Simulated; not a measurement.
The argon ion Ar3+, configuration [He] 2s2 2p5 3s2 3p3 4s1 (not the ground configuration). Method: non-relativistic Kohn-Sham, SOGGA, spin-polarised, spherical densities, point nucleus; open shells are filled with parallel spins first; computed with a radial shooting solver on a logarithmic mesh with Libxc functionals.

Unscreened Slater integrals over Kohn-Sham orbitals (cm^-1). They are taken over the spin-up orbitals.

integral    value
F0(4s,4s)   68185
F0(4s,3p)   84991
G1(4s,3p)  7640.4
F0(4s,3s)   85565
G0(4s,3s)  5524.9
F0(4s,2p)   95006
G1(4s,2p)  3398.0
F0(3p,3p)  155560
F2(3p,3p)   79272
F0(3p,3s)  159110
G1(3p,3s)  106600
F0(3p,2p)  209540
F2(3p,2p)   42099
G0(3p,2p)   16906
G2(3p,2p)   17477
F0(3s,3s)  163020
F0(3s,2p)  215410
G1(3s,2p)   18209
F0(2p,2p)  550270
F2(2p,2p)  257720

Derived for the open shells (J is the average intra-shell exchange parameter used in DFT+U). 2p: J = F2/5 = 51540 cm^-1. 3p: J = F2/5 = 15850 cm^-1.

Time and hardware: the calculation behind this took 0.14 s on one thread (processor not recorded).
